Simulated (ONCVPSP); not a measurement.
# Building the ONCV potential for tungsten (W) (PBE, fully relativistic).

```
Element                 : tungsten
Generator               : ONCVPSP 4.0.1
Type                    : optimised norm-conserving Vanderbilt (ONCV)
Functional              : PBE
Relativity              : fully relativistic
Frozen core             : [Xe]
Valence charge          : 20
Reference configuration : 4f13 5d5 6s2
Partial waves           : 6s: rc 2.10 bohr, ncon 4, nbas 9, qcut 2.9 1/bohr, 2 projectors, debl 1.8 Ha; p scattering state at 0.03 Ha: rc 2.00 bohr, ncon 5, nbas 9, qcut 4.3 1/bohr, 2 projectors, debl 3.2 Ha; 5d: rc 1.55 bohr, ncon 4, nbas 7, qcut 6.9 1/bohr, 2 projectors, debl 2 Ha; 4f: rc 0.85 bohr, ncon 5, nbas 9, qcut 22.1 1/bohr, 1 projector
Local potential         : polynomial inside 0.60 bohr (lpopt 4, dvloc0 0 Ha)
Core correction         : none
```

Open shells are filled in proportion to 2j + 1.

All-electron outer shells of the reference configuration (PBE, scalar-relativistic, ld1.x):

```json
{"shell": "5p", "level (eV)": "-46.14", "outermost node (bohr)": "0.57", "outermost maximum (bohr)": "1.07"}
{"shell": "4f", "level (eV)": "-42.17", "outermost node (bohr)": "–", "outermost maximum (bohr)": "0.43"}
{"shell": "6s", "level (eV)": "-5.82", "outermost node (bohr)": "1.26", "outermost maximum (bohr)": "2.61"}
{"shell": "5d", "level (eV)": "-5.49", "outermost node (bohr)": "0.63", "outermost maximum (bohr)": "1.43"}
```

Does the generator finish with these settings?

No. ONCVPSP 4.0.1 stopped with "optimize: ERROR ps0norm > uunorm, code will stop": the continuity conditions at rc already need more norm inside rc than the all-electron wave has, so norm conservation cannot be met. It happened in the s channel.

The ONCVPSP run behind this lasted 0.38 s of wall time on one thread (processor not recorded).
